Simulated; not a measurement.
The gradient vanishes at this geometry of SiH5 (point group D3h).

```xyz
6

Si     0.0000     0.0000     0.0000
H      0.0000     0.0000     1.5901
H      0.0000     0.0000    -1.5901
H      1.5003     0.0000     0.0000
H     -0.7502     1.2993     0.0000
H     -0.7502    -1.2993     0.0000
```
Charge 0, spin multiplicity 2.

Question: Is this stationary point a minimum or a saddle point for PBE0-D3(BJ)/def2-TZVP, unrestricted as run? Give the evidence from the Hessian.

Answer: First-order saddle, 423i cm⁻¹. Vibrational wavenumbers (cm⁻¹): 423i, 260, 260, 812, 812, 979, 979, 1583, 1587, 2112, 2146, 2146. The lowest imaginary mode moves mainly H4, H5, H6. Stepping along it and relaxing lowers the energy by 5.89 kcal/mol: it ends as a complex of H4Si + H (closest contact H2···H4 3.2 Å), SMILES [H].[SiH4], and the point group is then C3v (minimum of the loosely bound pieces). The finite-difference Hessian keeps the D3 coordination weights fixed. At the final point <S²> = 0.75. At the end point: Which piece holds the spin is not read from the run. At the end point: Distances between the pieces and their soft modes are only loosely converged.
